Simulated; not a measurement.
`O[SiH2]/N=C/F` + `OCF` → `O[SiH2]OCF` + `N=CF`  (ligand exchange at the Si–N bond)

Calculated with an electronic-structure code (gas phase, PBE0-D4/def2-TZVP geometries, no zero-point term in ΔE). CCSD(T)/CBS is the MP2 limit (def2-TZVPP, def2-QZVPP) plus CCSD(T) − MP2 in def2-TZVPP, frozen cores. This one scheme is used for every species. DFT in def2-TZVPP. B3LYP here is the variant with VWN-RPA as its local correlation; programs differ in this. Each species was taken in one conformer, which may not be the lowest.

Task: Is it downhill or uphill in electronic energy at CCSD(T)/CBS, and by how much? (Best estimate.)

Result: the program gave: Downhill: ΔE = -0.42 eV.

Task: What do these levels give: PBE-D4, B3LYP-D4, B2PLYP, PBE0, HF/def2-TZVPP, CCSD/CBS(def2)? (Estimate.)

Result: Computed: PBE-D4 -0.34, B3LYP-D4 -0.41, B2PLYP -0.41, PBE0 -0.36, HF/def2-TZVPP -0.46, CCSD/CBS(def2) -0.44 eV.

Largest T1 diagnostic among the species: 0.013.

Wall time of a run on species here: CCSD(T)/def2-QZVPP single point, 5.7 min. It ran on 2 threads of Arm Neoverse V2. Shared host; development build.
